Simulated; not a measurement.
Pr2+, configuration [Xe] 4f3. Calculated with a radial shooting solver on a logarithmic mesh with Libxc functionals: Dirac Kohn-Sham, PBEsol, spin-unpolarised, spherical densities, finite nucleus; open shells fill j = l - 1/2 first; Fermi nuclear charge, rms radius 4.8919 fm.

Radial electron density D(r) = 4 pi r^2 rho(r):

```
   r/bohr * D(r) (the largest magnitude, 99.3, reaches the edge; | marks zero)
 0.002255 |     *
 0.002983 |        *
 0.003947 |             *
 0.005223 |                   *
  0.00691 |                          *
 0.009143 |                                  *
   0.0121 |                                        *
  0.01601 |                                           *
  0.02118 |                                          *
  0.02802 |                                      *
  0.03708 |                                      *
  0.04906 |                                             *
  0.06491 |                                                      *
  0.08589 |                                                      *
   0.1136 |                                            *
   0.1504 |                                         *
   0.1989 |                                                *
   0.2632 |                                         *
   0.3483 |                      *
   0.4608 |                  *
   0.6097 |                    *
   0.8068 |             *
    1.067 |      *
    1.412 |    *
    1.869 |  *
    2.473 |*
    3.272 *
    4.329 *
    5.727 *
```

D(r) has 4 maxima, at r = 0.0169, 0.0744, 0.209, 0.581 bohr, and minima at 0.0326, 0.138, 0.422 bohr, inside which lie 2.02, 11.18, 29.04 electrons.

Timing: the run behind this took 0.13 s of wall time on one thread of Arm Neoverse V2. The host was shared with other jobs, which can slow a run.
